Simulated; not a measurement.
`O[Si](O)(O)[O][Ti]([OH])([OH])[OH]` + `CNC` → `CN(C)[Si](O)(O)O` + `[OH][Ti]([OH])([OH])[OH]`  (ligand exchange at the Si–O bond)

Gas-phase electronic energies from the program, PBE0-D4/def2-TZVP geometries. CCSD(T)/CBS is the MP2 limit (def2-TZVPP, def2-QZVPP) plus CCSD(T) − MP2 in def2-TZVPP, frozen cores. DFT in def2-TZVPP. For Ti outer-core shells are correlated without core-valence functions, which leaves a few kJ/mol of doubt a bond. Scalar relativity is left out up to krypton. Each species was taken in one conformer, which may not be the lowest.

`O[Si](O)(O)[O][Ti]([OH])([OH])[OH]`:

Z-matrix (Å, degrees):
```
Si
O 1 1.635
O 1 1.624 2 113.3
Ti 1 3.188 2 112.8 3 -97.9
O 1 1.630 2 111.0 3 118.9
O 1 1.636 2 105.2 3 -120.5
H 2 0.958 1 116.3 3 -41.9
H 3 0.967 1 114.7 2 -98.1
O 4 1.790 1 116.3 2 -151.8
O 4 1.825 1 82.7 2 98.5
O 4 1.792 1 123.2 2 -10.9
H 5 0.958 1 116.1 2 37.1
H 9 0.957 4 134.2 1 4.5
H 10 0.959 4 127.3 1 -135.0
H 11 0.958 4 132.3 1 -140.9
```

`CNC`:

Cartesian coordinates in Å:
```
C 0.604 1.007 0.287
N 0.486 -0.433 0.284
C -0.790 -0.889 -0.217
H 1.602 1.299 0.620
H -0.116 1.429 0.995
H 0.414 1.475 -0.694
H 1.234 -0.837 -0.263
H -1.584 -0.567 0.463
H -0.808 -1.980 -0.253
H -1.041 -0.504 -1.221
```

`CN(C)[Si](O)(O)O`:

Z-matrix (Å, degrees):
```
C
N 1 1.442
H 1 1.089 2 110.4
H 1 1.100 2 111.7 3 120.9
H 1 1.098 2 110.8 3 -119.6
C 2 1.444 1 113.8 3 178.5
Si 2 1.700 1 125.0 3 -8.9
H 6 1.099 2 111.8 1 60.8
H 6 1.098 2 111.0 1 -59.2
H 6 1.092 2 110.7 1 -178.8
O 7 1.636 2 111.7 1 144.7
O 7 1.641 2 104.6 1 21.9
O 7 1.641 2 115.8 1 -100.5
H 11 0.958 7 115.4 2 -64.0
H 12 0.958 7 115.5 2 -160.1
H 13 0.957 7 115.8 2 36.0
```

`[OH][Ti]([OH])([OH])[OH]`:

Z-matrix (Å, degrees):
```
Ti
O 1 1.801
O 1 1.801 2 110.0
O 1 1.801 2 108.5 3 -120.3
O 1 1.801 2 109.9 3 119.4
H 2 0.958 1 129.5 3 -107.1
H 3 0.958 1 129.5 2 -12.2
H 4 0.958 1 129.5 2 132.5
H 5 0.958 1 129.5 2 107.1
```

CCSD(T)/CBS gives +19.6 kcal/mol.

Q: Another level gave +19.0 kcal/mol. Which?
A. HF/def2-TZVPP
B. revPBE-D4/def2-TZVPP
C. PBE0-D4/def2-TZVPP
D. PBE-QIDH/def2-TZVPP

A: D. PBE-QIDH 19.0, PBE0-D4 18.0, HF/def2-TZVPP 22.2, revPBE-D4 16.4 kcal/mol.

Largest T1 diagnostic among the species: 0.024, so the coupled-cluster value is less sure than usual.

At CCSD(T), def2-SVP lies +2.1 kcal/mol from the extrapolated value and def2-TZVPP −0.1 kcal/mol. From BLYP to BHLYP (50 % exact exchange), in def2-TZVPP and without D4, ΔE moves by +1.7 kcal/mol.

CCSD(T)/CBS has its own doubt, a few kJ/mol and more with outer-core shells, so smaller differences from it don't rank the levels.

Wall times of runs on species here (9 to 16 atoms): revPBE-D4/def2-TZVPP single point (4 runs), 1.4 to 8 s each on 2 to 4 threads, plus one NVIDIA H100 GPU for 2 of the runs; PBE-D4/def2-TZVPP single point (4 runs), 1.8 to 9 s each on 2 to 4 threads, plus one NVIDIA H100 GPU for 2 of the runs; PBE0-D4/def2-TZVP relaxation (4 runs), 12 to 44 s each on 2 to 4 threads, plus one NVIDIA H100 GPU for 2 of the runs; PBE0-D4/def2-TZVP vibrational analysis (4 runs), 67 s to 3.2 min each on 2 to 4 threads, plus one NVIDIA H100 GPU for 2 of the runs. They ran on AMD EPYC 7R13 or Arm Neoverse V2 (where recorded). Some hosts and some GPUs were shared, so the times are rough. The program was a development build.
